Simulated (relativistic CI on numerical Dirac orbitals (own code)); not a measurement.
# Inner-shell lines of Gd L

Computed by Dirac-Coulomb-Breit CI, separate exchange-only KLI orbitals for each configuration, QED by a radiative potential, unscaled Slater integrals (own radial code, finite nucleus).

CI space (outside the closed core 1s2 2p6): 2s2 3s2 3p3, 2s 3s2 3p4, 2s 3s2 3p3 4p, 2s 3s 3p4 4p, 2s2 3s 3p4, 2s 3s 3p5. Levels of other configurations are missing.

The table holds the strongest lines. The upper levels have an inner-shell vacancy. Auger decay, open to those above the ionisation limit, is not computed, and radiative decays to configurations outside the model are missing too. Absolute energies can be off by a few tenths of a per cent, so close lines can change order. LS names give the leading component, which can be well under half, for lower levels too. Brackets number the levels in order of energy.

```tsv
λ (Å)	Upper	Lower	A (s⁻¹)	gA (s⁻¹)
1.73049	2s 3s2 3p4 4P_5/2 [14]	2s2 3s2 3p3 2D°_5/2 [3]	1.15e+14	6.91e+14
1.72917	2s 3s2 3p4 2D_5/2 [19]	2s2 3s2 3p3 2P°_3/2 [8]	1.78e+14	1.07e+15
1.72889	2s 3s2 3p4 2P_3/2 [15]	2s2 3s2 3p3 2D°_5/2 [3]	2.29e+14	9.15e+14
1.72792	2s 3s2 3p4 4P_5/2 [14]	2s2 3s2 3p3 4S°_3/2 [2]	1.41e+14	8.44e+14
1.69098	2s 3s 3p5 2P°_3/2 [22]	2s2 3s 3p4 2S_1/2 [6]	1.40e+14	5.58e+14
1.68848	2s 3s2 3p4 2D_3/2 [20]	2s2 3s2 3p3 2P°_1/2 [4]	1.36e+14	5.45e+14
1.68715	2s 3s2 3p4 2P_3/2 [15]	2s2 3s2 3p3 2P°_3/2 [1]	4.03e+14	1.61e+15
1.687	2s 3s 3p5 4P°_5/2 [21]	2s2 3s 3p4 4P_5/2 [5]	2.21e+14	1.33e+15
1.68618	2s 3s2 3p4 2D_5/2 [19]	2s2 3s2 3p3 2D°_5/2 [3]	2.09e+14	1.25e+15
1.68592	2s 3s2 3p4 4P_3/2 [17]	2s2 3s2 3p3 4S°_3/2 [2]	1.83e+14	7.30e+14
1.6853	2s 3s2 3p4 2D_3/2 [20]	2s2 3s2 3p3 2D°_5/2 [3]	2.88e+14	1.15e+15
1.6852	2s 3s2 3p4 4P_1/2 [25]	2s2 3s2 3p3 2P°_3/2 [8]	4.31e+14	8.63e+14
1.68491	2s 3s 3p5 2P°_3/2 [27]	2s2 3s 3p4 2D_5/2 [10]	3.14e+14	1.25e+15
1.68461	2s 3s2 3p4 2P_1/2 [18]	2s2 3s2 3p3 4S°_3/2 [2]	3.33e+14	6.67e+14
1.68351	2s 3s 3p5 2P°_3/2 [22]	2s2 3s 3p4 4P_5/2 [5]	2.84e+14	1.14e+15
1.32859	2s 3s 3p4 4p 4P°_5/2 [86]	2s2 3s 3p4 4P_5/2 [5]	1.05e+14	6.33e+14
1.32768	2s 3s 3p4 4p 4D°_7/2 [89]	2s2 3s 3p4 4P_5/2 [5]	6.90e+13	5.52e+14
1.3274	2s 3s2 3p3 4p 2D_5/2 [36]	2s2 3s2 3p3 2P°_3/2 [1]	1.19e+14	7.12e+14
1.32688	2s 3s2 3p3 4p 2D_5/2 [60]	2s2 3s2 3p3 2D°_5/2 [3]	9.16e+13	5.50e+14
1.3267	2s 3s2 3p3 4p 2F_7/2 [61]	2s2 3s2 3p3 2D°_5/2 [3]	8.58e+13	6.87e+14
```

Time and hardware: the calculation behind this took 0.22 s of wall time on one thread (processor not recorded).
